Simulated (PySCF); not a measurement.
Isomers of C7H13N, one GFN2-xTB conformer each. Single-point energies are computed at PBE0/pcSseg-1 (PySCF, gas phase, no added dispersion term), electronic only.

```csv
SMILES,GFN2-xTB relative energy (kcal/mol)
C[C@@H]1C[C@@H]2CC[C@H]1N2,0.0
C1CCN(C2CC2)C1,19.2
C/C=C(\C)C/C=N/C,37.2
C/N=C\CC=C(C)C,39.2
C=NCC(C)=C(C)C,41.8
CCC[C@@H]1C=CCN1,26.0
C=C[C@@H](C)C1CNC1,44.7
```

Conformers: `[CH2:1]1[CH2:2][CH2:3][N:4]([CH:5]2[CH2:6][CH2:7]2)[CH2:8]1` with C3–N4–C5–C6 86°, C8–C1–C2–C3 -2°, C1–C2–C3–N4 24°, C2–C3–N4–C5 85°, N4–C5–C6–C7 107°; `[CH3:1]/[CH:2]=[C:3](\[CH3:4])[CH2:5]/[CH:6]=[N:7]/[CH3:8]` with C2–C3–C5–C6 106°, C3–C5–C6–N7 101°; `[CH3:1]/[N:2]=[CH:3]\[CH2:4][CH:5]=[C:6]([CH3:7])[CH3:8]` with N2–C3–C4–C5 114°, C3–C4–C5–C6 88°; `[CH2:1]=[N:2][CH2:3][C:4]([CH3:5])=[C:6]([CH3:7])[CH3:8]` with C1–N2–C3–C4 113°, N2–C3–C4–C5 -102°; `[CH3:1][CH2:2][CH2:3][C@@H:4]1[CH:5]=[CH:6][CH2:7][NH:8]1` with C1–C2–C3–C4 -178°, C2–C3–C4–C5 -175°, C3–C4–C5–C6 -133°, C5–C6–C7–N8 10°, C6–C7–N8–C4 -16°, C3–C4–N8–C7 139°; `[CH2:1]=[CH:2][C@@H:3]([CH3:4])[CH:5]1[CH2:6][NH:7][CH2:8]1` with C1–C2–C3–C4 119°, C2–C3–C5–C6 169°, C3–C5–C6–N7 -132°, C5–C6–N7–C8 14°, C6–N7–C8–C5 -14°, C3–C5–C8–N7 133°.

Task: What does PBE0/pcSseg-1 give for the same structures?

Result: 
| SMILES | PBE0/pcSseg-1 E (Eh) | PBE0/pcSseg-1 (kcal/mol) | GFN2-xTB (kcal/mol) | point group |
| --- | --- | --- | --- | --- |
| C[C@@H]1C[C@@H]2CC[C@H]1N2 | -328.87910 | 0.0 | 0.0 | C1 |
| CCC[C@@H]1C=CCN1 | -328.85295 | 16.4 | 26.0 | C1 |
| C/C=C(\C)C/C=N/C | -328.84129 | 23.7 | 37.2 | C1 |
| C1CCN(C2CC2)C1 | -328.84066 | 24.1 | 19.2 | near Cs |
| C/N=C\CC=C(C)C | -328.83485 | 27.8 | 39.2 | C1 |
| C=NCC(C)=C(C)C | -328.83059 | 30.4 | 41.8 | C1 |
| C=C[C@@H](C)C1CNC1 | -328.81905 | 37.7 | 44.7 | C1 |

Both levels put the same isomer lowest; measured from each level's own lowest isomer, the values differ by up to 13.5 kcal/mol (C/C=C(\C)C/C=N/C: 37.2 against 23.7). As drawn, the highest has a four-membered ring and a C=C bond outside aromatic rings, which the lowest lacks. Neighbours under 2.5 kcal/mol apart (C/C=C(\C)C/C=N/C and C1CCN(C2CC2)C1) can change places with a better method, another conformer or zero-point energy.

Task: Which frontier levels, dipoles and rotational constants go with these structures?

Result: 
| SMILES | HOMO (eV, PBE0/pcSseg-1) | LUMO (eV) | dipole (D) | A, B, C (MHz) |
| --- | --- | --- | --- | --- |
| C[C@@H]1C[C@@H]2CC[C@H]1N2 | -6.64 | 1.23 | 1.04 | 3210, 2107, 1913 |
| CCC[C@@H]1C=CCN1 | -6.37 | 0.56 | 1.12 | 5609, 1038, 933.8 |
| C/C=C(\C)C/C=N/C | -6.68 | -0.09 | 1.25 | 4555, 905.6, 870.0 |
| C1CCN(C2CC2)C1 | -6.20 | 1.30 | 0.91 | 4327, 1482, 1297 |
| C/N=C\CC=C(C)C | -6.39 | 0.04 | 1.85 | 4806, 871.8, 815.6 |
| C=NCC(C)=C(C)C | -6.40 | -0.14 | 1.17 | 3119, 1378, 1079 |
| C=C[C@@H](C)C1CNC1 | -6.26 | 0.41 | 1.23 | 3328, 1417, 1080 |

Timing: 7 timed runs behind this (PBE0/pcSseg-1 NMR shielding; inputs of 21 atoms) needed 32 s to 2.2 min of wall time each (median 54 s), on one thread of various Arm Neoverse and Intel Xeon processors (where recorded). Some hosts were shared with other jobs.
